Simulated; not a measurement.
The numbers below are computed, except where a source is named.
All-electron atom: Ce XII in [Kr] 4d10 5s1.

Level of theory: scalar-relativistic Kohn-Sham, LDA (Slater exchange, Perdew-Wang correlation), spin-polarised, spherical densities, point nucleus; open shells are filled with parallel spins first (spin-orbit coupling, left out, can overturn this in heavy ions) (a radial shooting solver on a logarithmic mesh with Libxc functionals).

Energy parts (eV):
total: -240062.47
kinetic: 254443.52
electron-nucleus: -573377.58
Hartree: 84225.61
exchange-correlation: -5354.02

Orbitals (lengths in bohr, moments of r in powers of bohr; r(max) is where P^2 peaks; r(90%) holds 90 % of the orbital's charge):
orbital	occ.	eigenvalue (eV)	<1/r>	<r^4>	r(90%)	r(max)
1s up	1	-40408.69	63.29	1.780e-06	0.0443	0.01575
1s down	1	-40408.53	63.29	1.780e-06	0.0443	0.01575
2s up	1	-6619.329	14.59	0.0002937	0.163	0.08914
2s down	1	-6619.239	14.59	0.0002937	0.163	0.08914
2p up	3	-5949.781	13.82	0.0002147	0.150	0.07169
2p down	3	-5949.692	13.82	0.0002147	0.150	0.07169
3s up	1	-1562.702	5.295	0.01194	0.409	0.2549
3s down	1	-1562.578	5.295	0.01193	0.409	0.2549
3p up	3	-1349.692	5.017	0.01245	0.415	0.2494
3p down	3	-1349.567	5.017	0.01244	0.415	0.2494
3d up	5	-1046.371	4.761	0.01031	0.396	0.2050
3d down	5	-1046.255	4.761	0.01030	0.396	0.2050
4s up	1	-450.5041	2.236	0.2919	0.906	0.5905
4s down	1	-450.2351	2.237	0.2909	0.905	0.5905
4p up	3	-380.0991	2.071	0.3730	0.965	0.6154
4p down	3	-379.7828	2.073	0.3708	0.964	0.6153
4d up	5	-278.3030	1.832	0.5608	1.07	0.6441
4d down	5	-277.8608	1.836	0.5537	1.07	0.6438
5s up	1	-186.4441	1.037	4.936	1.83	1.261
5s down	0	-184.4228	1.040	4.928	1.83	1.257

The highest occupied level is 5s up at -186.44 eV. The density falls to 0.001 e/bohr^3 at r = 2.30 bohr.

Timing: the run behind this took 0.16 s of wall time on one thread (processor not recorded).
